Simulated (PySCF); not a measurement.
## Structure from 2D NMR

Compound of formula C₆H₁₁N₃Si. Correlations simulated from computed shifts and the bond graph:

HSQC (one-bond C–H):
| δH | δC |
| --- | --- |
| 2.56 | 13.0 |
| 1.97 | 7.5 |
| 0.97 | 7.7 |
| 0.69 | 7.7 |

COSY cross peaks (H two or three bonds apart, from the bond graph; peaks can be absent where the dihedral angle is near 90°):
| δH | δH |
| --- | --- |
| 1.97 | 0.97 |
| 1.97 | 0.69 |
| 0.97 | 0.69 |

HMBC (two and three bonds, from the bond graph):
| δH | δC |
| --- | --- |
| 5.29 | 145.9 |
| 2.56 | 146.3, 145.9 |
| 1.97 | 146.3, 145.9, 7.7 |
| 0.97 | 145.9, 7.7, 7.5 |
| 0.69 | 145.9, 7.7, 7.5 |

Carbons without hydrogens: δ 146.3, 145.9.

[PySCF 2.14: GIAO PBE0/pcSseg-1 shieldings; geometry from GFN2-xTB; rapidly exchanging positions averaged; no solvent model; non-relativistic; a single conformation]

Scale: TMS for $^{1}$H, $^{13}$C (reference shieldings calculated alike).

Exchangeable hydrogens are left out of these lists.

Assemble the structure.

## Answers

SMILES Cc1nnn([SiH3])c1C1CC1.

Numbering as in the mapped SMILES `[CH3:1][c:2]1[n:3][n:4][n:5]([SiH3:6])[c:7]1[CH:8]1[CH2:9][CH2:10]1`; H(Xn) means a hydrogen on atom n. Ha(C9), Ha(C10) are cis to C7 on the ring; Hb(C9), Hb(C10) are trans to C7 on the ring.

- δC 146.3 is C2, a substituted aromatic carbon next to a ring nitrogen.
- δC 145.9 is C7, a substituted aromatic carbon next to a ring nitrogen.
- δC 13.0 is C1, a methyl carbon on an aromatic ring (δH 2.56).
- δC 7.7 is C9/C10, a three-membered-ring carbon (δH 0.97, 0.69).
- δC 7.5 is C8, a three-membered-ring carbon (δH 1.97).
- HMBC from δH 5.29 reaches the proton-free carbon C7.
- HMBC from δH 2.56 reaches the proton-free carbons C2, C7.
- HMBC from δH 1.97 reaches the proton-free carbons C2, C7.
- HMBC from δH 0.97 reaches the proton-free carbon C7.
- COSY links 1.97–0.97, 1.97–0.69, 0.97–0.69.

The shifts were computed for this structure.

Shifts are as computed. Against solution values, carbons near 30 ppm lie about +3 ppm off and those near 130 ppm about +5 ppm. Of 1211 compounds with measured shifts, 218 miss one by over three times the rms of a fit or turn the order of signals round; such compounds aren't used in these exercises.

The PBE0/pcSseg-1 NMR shielding run behind this (21 atoms in its input) took 2.1 min of wall time on one thread (processor not recorded).
